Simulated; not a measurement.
Species: CH$_{4}$Si, SMILES `[CH][SiH3]` (charge 0, multiplicity 3).

Question: Give a relaxed geometry from PBE0-D3(BJ)/def2-TZVP run with an electronic-structure code.

Answer: One answer among several that fit: the end point of this relaxation (other conformers can exist; outside a Z-matrix the atoms follow the SMILES, hydrogens last).
Z-matrix (Å, degrees):
```
Si
H 1 1.4863
H 1 1.4895 2 108.75
H 1 1.4896 2 108.76 3 -118.06
C 1 1.8081 2 109.32 3 120.97
H 5 1.0783 1 157.59 2 178.97
```
